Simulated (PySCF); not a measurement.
# Correlation energy of V²⁺ (vanadium, charge +2)

[Ar] 3d3, high-spin 4F determinant. All numbers are calculated (PySCF 2.14, the non-relativistic Hamiltonian (point nucleus), in aug-cc-pwCVTZ). Frozen: [Ne]; 11 electrons correlated.

```
  level  correlation energy (mhartree)
   CCSD                        -380.85
    (T)                          -8.20
CCSD(T)                        -389.05
```

Diagnostics: T1 = 0.0037, D1 = 0.0076, largest double amplitude 0.026.

Cost of the coupled-cluster step: 230 s of wall time on 1 thread of Neoverse-V1 (shared host), for 11 correlated electrons.
